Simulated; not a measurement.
Problem. The mean radii <r> (bohr) of the occupied orbitals of an atom or ion are listed with their occupations. Method: scalar-relativistic Kohn-Sham, exchange-only PBE, spin-polarised, spherical densities, point nucleus; computed with a radial shooting solver on a logarithmic mesh with Libxc functionals.

orbital  occ.      <r>
1s down     1  0.01196
1s up       1  0.01196
2s up       1  0.05020
2s down     1  0.05020
2p up       3  0.04811
2p down     3  0.04811
3s up       1   0.1299
3s down     1   0.1299
3p up       3   0.1364
3p down     3   0.1364
3d up       5   0.1247
3d down     5   0.1247
4s up       1   0.2790
4s down     1   0.2790
4p up       3   0.3048
4p down     3   0.3048
4d up       5   0.3149
4d down     5   0.3149
4f up       7   0.3047
4f down     7   0.3047
5s up       1   0.5661
5s down     1   0.5657
5p up       3   0.6435
5p down     3   0.6430
5d up       5   0.7435
5d down     5   0.7430
6s up       1    1.249
6s down     1    1.253
6p up       3    1.609
6p down     3    1.621
5f up       7    1.121
7s up       1    3.929
7s down     1    3.980
5f down     5    1.140

Name the element and its charge. Open shells, if any, are filled with parallel spins first.

Solution. Z = 100, fermium, charge 0: Fm in [Rn] 5f12 7s2. The 1s radius gives Z: for a bare nucleus <r> = (2 gamma + 1)/(2Z) with gamma = sqrt(1 - (Z/c)^2), 0.01184 bohr for Z = 100, and screening makes it slightly larger (0.01196 here). The occupations add up to 100, and the charge is Z minus that.

The calculation behind this took 0.58 s of wall time on one thread (processor not recorded).
